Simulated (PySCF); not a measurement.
No(NC)2: from a saddle point downhill

PySCF 2.14.0, RKS PBE0, No Stuttgart RSC 1997 with ECP60, N def2-SVP, C def2-SVP; non-relativistic Hamiltonian with scalar-relativistic core potentials where named; density fitting; no spin-orbit coupling. Relaxed within the symmetry of its start, the geometry (D∞h) is

```xyz
5

No    0.0000    0.0000    0.0000
N     0.0000    0.0000    2.3044
C     0.0000    0.0000    3.4858
N     0.0000    0.0000   -2.3044
C     0.0000    0.0000   -3.4858
```

and its lowest harmonic modes are -108, -108, 49, 49, 84, 84 cm⁻¹ (negative: unstable). It was moved along the lowest mode and relaxed again, within the group C2v that the move left.

**Question.** Where does it end, and how much lower?

**Answer.** In C2v, 0.388 eV lower, after 22 steps:
```xyz
5

No    1.0218   -0.0547    0.0000
N    -0.1512    0.0081    1.8912
C    -0.6351    0.0340    2.9688
N    -0.1512    0.0081   -1.8912
C    -0.6351    0.0340   -2.9688
```

**Question.** How do the contacts change?

**Answer.** 
| contact | saddle (Å) | end (Å) |
| --- | --- | --- |
| No1–N2 (NC) | 2.304 | 2.226 |
| No1–N4 (NC) | 2.304 | 2.226 |


No frequency check is given for the end, and other unstable modes may remain.

State: singlet.

Cost: 4 timed runs behind this (inputs of 5 atoms) took 37 s to 2.1 min of wall time each, on 4 threads of Intel Xeon Platinum 8488C (Sapphire Rapids). The hosts were shared with other jobs, which can slow a run.
